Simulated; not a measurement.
Rn2+, configuration [Hg] 6p4.

All-electron calculation, Dirac Kohn-Sham, PBE, spin-unpolarised, spherical densities, finite nucleus; open shells fill j = l - 1/2 first; Fermi nuclear charge, rms radius 5.6915 fm. Program: a radial shooting solver on a logarithmic mesh with Libxc functionals.

Energy parts (hartree):
total: -23610.8960
kinetic: 27969.1079
electron-nucleus: -60090.8568
Hartree: 8934.4990
exchange-correlation: -423.6460

Orbitals (lengths in bohr, moments of r in powers of bohr):
| orbital | occ. | eigenvalue (hartree) | <r^2> |
|---|---|---|---|
| 1s1/2 | 2 | -3615.203 | 0.0003154 |
| 2s1/2 | 2 | -658.3112 | 0.004698 |
| 2p1/2 | 2 | -633.7625 | 0.003278 |
| 2p3/2 | 4 | -532.6858 | 0.004452 |
| 3s1/2 | 2 | -161.9621 | 0.03039 |
| 3p1/2 | 2 | -150.7425 | 0.02747 |
| 3p3/2 | 4 | -127.8822 | 0.03371 |
| 3d3/2 | 4 | -109.5384 | 0.02553 |
| 3d5/2 | 6 | -104.7517 | 0.02721 |
| 4s1/2 | 2 | -39.14384 | 0.1436 |
| 4p1/2 | 2 | -34.18281 | 0.1446 |
| 4p3/2 | 4 | -28.43686 | 0.1742 |
| 4d3/2 | 4 | -20.37663 | 0.1776 |
| 4d5/2 | 6 | -19.30595 | 0.1875 |
| 4f5/2 | 6 | -8.78580 | 0.1937 |
| 4f7/2 | 8 | -8.52702 | 0.1992 |
| 5s1/2 | 2 | -8.08137 | 0.6631 |
| 5p1/2 | 2 | -6.28185 | 0.7404 |
| 5p3/2 | 4 | -5.08072 | 0.9013 |
| 5d3/2 | 4 | -2.49510 | 1.273 |
| 5d5/2 | 6 | -2.33207 | 1.357 |
| 6s1/2 | 2 | -1.46841 | 3.680 |
| 6p1/2 | 2 | -1.02270 | 4.880 |
| 6p3/2 | 2 | -0.86310 | 6.086 |

The highest occupied level is 6p3/2 at -23.486 eV. Summed over all electrons, <r^2> = 55.35 bohr^2, which gives a Langevin (diamagnetic) susceptibility term of -43.8 x 10^-6 cm^3/mol. The electron density at the nucleus is 3.76e+06 e/bohr^3.

Run on one thread of a shared host, so times are rough (Intel(R) Xeon(R) Platinum 8259CL CPU @ 2.50GHz): 0.26 s of CPU time, 0.26 s wall, 15 iterations on 2299 mesh points.
